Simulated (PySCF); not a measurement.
A PySCF script (with the pyscf-properties extension) for the NMR shieldings of SMILES C[SiH](C)CB(F)F, C3H9BF2Si, on a GFN2-xTB geometry:

```python
import basis_set_exchange as bse
import numpy as np
from pyscf import gto, dft
from pyscf.prop import nmr

atoms = """
C    -0.540125    1.500463    0.919104
Si   -0.552376    0.063815   -0.324556
C    -1.764229   -1.294881    0.229322
C     1.199894   -0.744351   -0.383971
B     2.243233    0.309675   -0.817740
F     2.542417    0.561961   -2.083271
F     2.863959    1.115743    0.031607
H    -0.284641    1.156897    1.918349
H    -1.509592    1.986245    0.978130
H     0.191645    2.252645    0.639179
H    -0.908752    0.541402   -1.671986
H    -1.761083   -2.138651   -0.453812
H    -1.521468   -1.673119    1.218456
H    -2.778100   -0.910488    0.267650
H     1.416887   -1.142683    0.604289
H     1.154731   -1.575728   -1.082161
"""
names = dict.fromkeys(["C", "Si", "B", "F", "H"], "pcSseg-1")
basis = {el: gto.basis.parse(bse.get_basis(n, elements=[el], fmt="nwchem")) for el, n in names.items()}
mol = gto.M(atom=atoms, basis=basis, charge=0, verbose=0)
mf = dft.RKS(mol, xc="PBE0")
mf.grids.level = 2
mf.grids.alignment = dft.numint.BLKSIZE   # the property module wants whole blocks of grid points
mf.conv_tol = 1e-9
mf.kernel()

calc = nmr.RKS(mf)   # GIAO
C = mf.mo_coeff
Co = C[:, mf.mo_occ > 0]
resp = mf.gen_response(singlet=True, hermi=2)
def vind(x):   # induced exchange potential for any number of trial vectors
    d = np.einsum("pi,xij,qj->xpq", C, 2 * x.reshape(-1, C.shape[1], Co.shape[1]), Co, optimize=True)
    return np.einsum("xpq,pi,qj->xij", resp(d - d.transpose(0, 2, 1)), C, Co, optimize=True).ravel()
mo1, _ = nmr.rhf.solve_mo1(calc, with_cphf=vind)
sigma = calc.kernel(mo1)
for i, s in enumerate(sigma):   # ppm
    print("%2d %-2s %9.2f" % (i, mol.atom_pure_symbol(i), np.trace(s) / 3))
```

**Question.** What does it print?

**Answer.** 
```
 0 C     189.43
 1 Si    365.43
 2 C     187.32
 3 C     183.01
 4 B      71.21
 5 F     241.54
 6 F     243.52
 7 H      31.58
 8 H      31.54
 9 H      31.42
10 H      27.14
11 H      31.49
12 H      31.60
13 H      31.52
14 H      31.46
15 H      31.31
```

These numbers come from an equivalent density-fitted implementation of the same equations, which agrees with the script to about 0.01 ppm for H and up to a few tenths of a ppm for heavy atoms, so last digits may differ.

Size and cost of the density-fitted run: 171 basis functions, 34 s wall time on 1 thread of an Arm Neoverse N1, shared host; peak memory 0.77 GiB.
